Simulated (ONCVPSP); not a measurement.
PBE ONCV dataset for silver, scalar-relativistic all-electron reference.

ONCVPSP 4.0.1 was run on this input:

```
# ATOM AND REFERENCE CONFIGURATION
# atsym  z   nc   nv     iexc    psfile
  Ag 47.00    8    1        4      upf
#
#   n    l    f
    1    0    2.00
    2    0    2.00
    2    1    6.00
    3    0    2.00
    3    1    6.00
    3    2   10.00
    4    0    2.00
    4    1    6.00
    4    2    9.00
#
# PSEUDOPOTENTIAL AND OPTIMIZATION
# lmax
    3
#
#   l,   rc,      ep,       ncon, nbas, qcut
    0    1.55    0.42    4    8    5.00
    1    1.60    0.02    4    7    5.60
    2    1.55    0.00    3    8   10.80
    3    1.45    0.04    3    7    8.70
#
# LOCAL POTENTIAL
# lloc, lpopt,  rc(5),   dvloc0
    4    2    1.35    2.00
#
# VANDERBILT-KLEINMAN-BYLANDER PROJECTORs
# l, nproj, debl
    0    2    0.80
    1    3    2.80
    2    1    0.70
    3    2    2.10
#
# MODEL CORE CHARGE
# icmod, fcfact, rcfact
    3    2.50    1.30
#
# LOG DERIVATIVE ANALYSIS
# epsh1, epsh2, depsh
   -3.00    5.00    0.02
#
# OUTPUT GRID
# rlmax, drl
    6.00    0.01
#
# TEST CONFIGURATIONS
# ncnf
    4
# nvcnf
#   n    l    f
    2
    4    2   10.00
    5    0    1.00
#
    1
    4    2   10.00
#
    1
    4    2    8.00
#
    2
    4    2   10.00
    5    0    0.50
#
```

Command:

```bash
oncvpsp.x < Ag.dat > Ag.out
```

Output (shortened: citation, most of the input echo, consistency checks and plot data are left out):

```
ONCVPSP  (Optimized Norm-Conservinng Vanderbilt PSeudopotential)
scalar-relativistic version 4.0.1

#   n    l    f        energy (Ha)
    1    0    2.00    -9.3171426E+02
    2    0    2.00    -1.3789520E+02
    2    1    6.00    -1.2377185E+02
    3    0    2.00    -2.5962824E+01
    3    1    6.00    -2.1324163E+01
    3    2   10.00    -1.4010613E+01
    4    0    2.00    -4.3217169E+00
    4    1    6.00    -2.9758481E+00
    4    2    9.00    -1.0617382E+00

Reference configufation results
  iterations    21
  all-electron total energy (Ha)   -5.31493707D+03

Begin loop to  construct optimized pseudo wave functions
and semi-local pseudopoentials for all angular momenta

WARNING wellstate: moderately localized bound state found for n= 5 l=  0
WARNING scattering state with energy  0.05000000
WARNING will be used for the first projector

   Wellstate for l =  0  n =  6
     eigenvalue =   0.0500
     asymptotic potential =   0.5500
     half-point radius =  4.1198

   Wellstate for l =  0  n =  6
     eigenvalue =   0.8500
     asymptotic potential =   1.3500
     half-point radius =  2.6865

Calculating optimized projector #   1

 for l=   0

    Fraction of norm inside rc  0.054204
    Optimizing pswf for qcut=   5.01 a_B^-1,  ecut=  12.56 Ha

optimize: ERROR ps0norm > uunorm, code will stop
```

The run stopped because the continuity conditions at rc already need more norm inside rc than the all-electron wave has, so norm conservation cannot be met.

The run took about 0.41 s on one core of a shared server CPU.
